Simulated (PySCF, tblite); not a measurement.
Isomers of [C7H12P]+ (charge +1). Computed values, GFN2-xTB/tblite, gas phase, harmonic and unscaled. This tight-binding method is rough: wavenumbers can miss measured ones by several per cent, in bad cases by 10 to 20. Modes of hydrogen on phosphorus can be 10 to 20 % off. One conformer each.

Electronic energies: PBE0/pcSseg-1 single points on the GFN2-xTB geometries (PySCF, gas phase).

```tsv
SMILES	electronic energy, lowest = 0 (kcal/mol)
C=CC1=CC[P@H+](C)C1	1.5
C#CC[P@H+](C)C1CC1	44.6
C=C[P+]1(C)CC=CC1	0.1
C#C[P@H+](C=C)CCC	52.2
CC1=C(C)[PH+]1C1CC1	39.0
C#CC[P@H+](C)CC=C	44.0
CC1=C(C)[P@H+](C)C=C1	0.0
```

Problem. How do GFN2-xTB zero-point energies change the relative energies?

Solution. 
```csv
SMILES,ZPE (kcal/mol),of it from modes above 1550 cm⁻¹,electronic (kcal/mol),"with ZPE, lowest = 0 (kcal/mol)",lowest mode (cm⁻¹),rings
CC1=C(C)[P@H+](C)C=C1,102.9,53.4,0.0,0.0,79,1
C=C[P+]1(C)CC=CC1,103.3,56.6,0.1,0.5,27,1
C=CC1=CC[P@H+](C)C1,102.9,55.7,1.5,1.5,52,1
CC1=C(C)[PH+]1C1CC1,102.6,53.8,39.0,38.7,30,2
C#CC[P@H+](C)CC=C,100.6,56.9,44.0,41.7,30,0
C#CC[P@H+](C)C1CC1,101.8,54.7,44.6,43.4,40,1
C#C[P@H+](C=C)CCC,102.1,56.8,52.2,51.4,50,0
```

The zero-point energies span 2.7 kcal/mol, from `C#CC[P@H+](C)CC=C` to `C=C[P+]1(C)CC=CC1`. The order is unchanged.

Problem. And how do the electronic energies of GFN2-xTB itself compare?

Solution. `CC1=C(C)[P@H+](C)C=C1` 0.0; `C=C[P+]1(C)CC=CC1` 7.0; `C=CC1=CC[P@H+](C)C1` 5.7; `CC1=C(C)[PH+]1C1CC1` 46.5; `C#CC[P@H+](C)CC=C` 43.3; `C#CC[P@H+](C)C1CC1` 36.8; `C#C[P@H+](C=C)CCC` 49.3 kcal/mol, lowest = 0. Against the energies above, taken from the same isomer `CC1=C(C)[P@H+](C)C=C1`, the largest difference is 7.8 kcal/mol.

Problem. What do entropy and thermal enthalpy add at 298.15 K and 1 bar (rigid rotor, harmonic oscillator, one conformer each)?

Solution. 
```csv
SMILES,point group,symmetry number,S (cal/(mol K)),H − H(0) (kcal/mol),ZPE + H − H(0) − TS (kcal/mol)
CC1=C(C)[P@H+](C)C=C1,C1,1,98.2,7.08,80.7
C=C[P+]1(C)CC=CC1,C1,1,98.7,6.85,80.8
C=CC1=CC[P@H+](C)C1,C1,1,94.5,6.56,81.2
CC1=C(C)[PH+]1C1CC1,C1,1,104.1,7.43,79.0
C#CC[P@H+](C)CC=C,C1,1,106.0,7.72,76.7
C#CC[P@H+](C)C1CC1,C1,1,101.9,7.31,78.7
C#C[P@H+](C=C)CCC,C1,1,103.6,7.57,78.8
```

Wall time of the runs with 20 atoms in the input, where recorded: PBE0/pcSseg-1 NMR shielding in PySCF (7 runs), 31 s to 1.9 min each. They ran on one thread of various Arm Neoverse processors (where recorded). The times give a sense of scale. Some hosts were shared with other jobs.
